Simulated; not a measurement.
Consider the silylene formation by 1,1-elimination: `CC[SiH](Cl)O[SiH3]` → `CCO[SiH3]` + `[SiH]Cl`.

Calculated with an electronic-structure code (gas phase, PBE0-D4/def2-TZVP geometries, no zero-point term in ΔE). CCSD(T)/CBS is the MP2 limit (def2-TZVPP, def2-QZVPP) plus CCSD(T) − MP2 in def2-TZVPP, frozen cores. This one scheme is used for every species. Functionals use def2-TZVPP. One conformer a species, not always the lowest.

CCSD(T)/CBS gives +97.0 kcal/mol.

(1) Another level gave +98.9 kcal/mol. Which?
A. PBE0-D4/def2-TZVPP
B. LC-ωPBE/def2-TZVPP
C. PBE-QIDH/def2-TZVPP
D. CCSD/def2-TZVPP

(2) What do rigid-rotor, harmonic-oscillator terms from PBE0-D4/def2-TZVP frequencies (298.15 K, 1 bar) make of the CCSD(T)/CBS value? (Estimate.)

Largest T1 diagnostic among the species: 0.013.

## Answers

(1) B. LC-ωPBE 98.9, PBE0-D4 96.7, PBE-QIDH 100.0, CCSD/def2-TZVPP 94.5 kcal/mol.

(2) The calculation gave: ΔZPE = -2.1 kcal/mol, ΔH = +95.1 kcal/mol, ΔS = 150 J/(mol·K), ΔG = +84.5 kcal/mol. Modes under 50 cm⁻¹ make the entropy rough.

Leaving LDA and LC-ωPBE aside and taking each functional with its dispersion term where it has one, the values, not all of them listed here, spread over 12.4 kcal/mol, from BLYP-D4 to r2SCAN0-D4. LDA lies +9.0 kcal/mol from PBE without D4. In def2-TZVPP, CCSD(T) changes the Hartree–Fock value by +1.9 kcal/mol (the triples alone add +0.3 kcal/mol) and MP2 changes it by +8.3 kcal/mol.

CCSD(T)/CBS has its own doubt, a few kJ/mol and more with outer-core shells, so smaller differences from it don't rank the levels.

Wall times of runs on species here (3 to 15 atoms): BLYP-D4/def2-TZVPP single point (3 runs), 1.2 to 3.7 s each on 2 to 4 threads, plus one NVIDIA H100 GPU for one of the runs; PBE0-D4/def2-TZVP vibrational analysis (3 runs), 11 s to 5.3 min each on 2 to 4 threads, plus one NVIDIA H100 GPU for one of the runs. The processor was Arm Neoverse V1 (where recorded). Some hosts and some GPUs were shared, so the times are rough. The program was a development build.
